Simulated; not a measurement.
A set of 12 reactions (ligand exchange), with CCSD(T)/CBS values in kJ/mol:

| reaction | ΔE |
| --- | --- |
| `C[SiH](N)S` + `O[SiH3]` → `C[SiH](S)O[SiH3]` + NH₃ | -69.4 |
| `O[SiH2][GaH][OH]` + HBr → `[OH][GaH][Br]` + `O[SiH3]` | -123.2 |
| `BC(=O)O` + `[SiH3]C[AsH2]` → `B[AsH]C[SiH3]` + `O=CO` | -24.4 |
| `C[SiH](O)CF` + HCl → `C[SiH](Cl)CF` + H₂O | -11.1 |
| `O[B](F)[AlH][F]` + PH₃ → `[F][AlH][PH2]` + `OBF` | -83.3 |
| `C[CH2][Zn][NH2]` + HCl → `C[CH2][Zn][Cl]` + NH₃ | -131.9 |
| `O=C([SiH3])S[SiH3]` + `[NH2][Al]([NH2])[F]` → `[NH2][Al]([F])[NH][SiH3]` + `O=CS[SiH3]` | -67.2 |
| `C=NB(C)F` + `BNC` → `BN(C)B(C)F` + `C=N` | -12.2 |
| `[CH3][Ti]([OH])([OH])[OH]` + HCl → `[OH][Ti]([OH])([OH])[Cl]` + CH₄ | -182.8 |
| `C[SiH](N)S` + CH₃NH₂ → `CN[SiH](C)S` + NH₃ | -2.7 |
| `Cl[SiH2]C[SiH2]Cl` + `N=CO` → `O/C=N/[SiH2]Cl` + `C[SiH2]Cl` | -56.0 |
| `C[Si](C)(C)F` + H₂Se → `C[Si](C)(F)[SeH]` + CH₄ | -68.0 |

Isolated molecules relaxed with PBE0-D4/def2-TZVP; ΔE leaves out vibrations. CBS: MP2 limit from def2 TZ/QZ plus the TZ coupled-cluster correction, frozen cores. This one scheme is used for every species. DFT in def2-TZVPP. B3LYP here is the variant with VWN-RPA as its local correlation; programs differ in this. For As, Br, Ga, Se, Ti outer-core shells are correlated without core-valence functions, which leaves a few kJ/mol of doubt a bond. Scalar relativity is left out up to krypton. Each species was taken in one conformer, which may not be the lowest.

Give the mean, mean absolute and largest difference (level minus CCSD(T)/CBS, kJ/mol) for: r2SCAN-D4, PBE0-D4, B3LYP-D4, ωB97X-V, r2SCAN, HF/def2-TZVPP, MP2/def2-TZVPP, SCS-MP2/def2-TZVPP, CCSD/def2-TZVPP, CCSD(T)/def2-TZVPP, HF/def2-QZVPP, MP2/def2-QZVPP, MP2/CBS(def2), CCSD/CBS(def2). (Estimate.)

The program gave:
```tsv
level	mean	mean absolute	largest
r2SCAN-D4	0.1	4.3	-19.4
PBE0-D4	1.2	3.9	12.7
B3LYP-D4	1.6	4.9	14.2
ωB97X-V	1.3	3.2	-6.9
r2SCAN	0.3	4.7	-19.8
HF/def2-TZVPP	-6.2	12.3	-36.4
MP2/def2-TZVPP	-2.7	4.2	-10.9
SCS-MP2/def2-TZVPP	-1.3	3.5	-12.3
CCSD/def2-TZVPP	0.8	2.8	6.7
CCSD(T)/def2-TZVPP	0.7	2.5	5.7
HF/def2-QZVPP	-6.3	12.6	-36.9
MP2/def2-QZVPP	-3.1	4.0	-9.3
MP2/CBS(def2)	-3.3	4.0	-8.2
CCSD/CBS(def2)	0.1	1.9	5.6
```

The largest T1 diagnostic in the set is 0.024, for `[OH][Ti]([OH])([OH])[Cl]` (customary mark 0.02).

CCSD(T)/CBS is a level of theory with its own doubt, and the functionals carry their triple-zeta basis error, so these figures describe this set and don't rank the functionals.

Wall-clock times of runs on species here (2 to 14 atoms): PBE0-D4/def2-TZVPP single point (41 runs), 0.2 to 13 s each on 2 to 4 threads, plus one NVIDIA H100 GPU for one of the runs; wB97X-V/def2-TZVPP single point (41 runs), 0.5 to 22 s each on 2 to 4 threads, plus one NVIDIA H100 GPU for one of the runs; PBE0-D4/def2-TZVP relaxation (41 runs), 0.65 s to 6.5 min each on 2 to 4 threads, plus one NVIDIA H100 GPU for 3 of the runs; PBE0-D4/def2-TZVP vibrational analysis (34 runs), 0.8 s to 4.4 min each on 2 to 4 threads, plus one NVIDIA H100 GPU for 3 of the runs. They ran on various AMD EPYC, Arm Neoverse and Intel Xeon processors (where recorded). Some hosts and some GPUs were shared with other jobs. The program was a development build.
